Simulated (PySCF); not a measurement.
Correlation energy of Al- (aluminium, charge -1)

[Ne] 3s2 3p2, high-spin 3P determinant. All numbers are calculated (PySCF 2.14, scalar relativity by spin-free X2C-1e, in aug-cc-pCVTZ-DK with one added diffuse shell each of s, p, d, f type (9s8p6d4f, 91 functions)). Frozen: 1s2; 12 electrons correlated.

```
  level  correlation energy (mhartree)
   CCSD                        -346.88
    (T)                          -6.11
CCSD(T)                        -352.99
```

Diagnostics: T1 = 0.012, D1 = 0.0473, largest double amplitude 0.084.

Problem. Is a single reference adequate?

Solution. Mostly. T1 lies below 0.03, but a double amplitude of this size points to a near-degeneracy that CCSD handles and MP2 describes poorly.
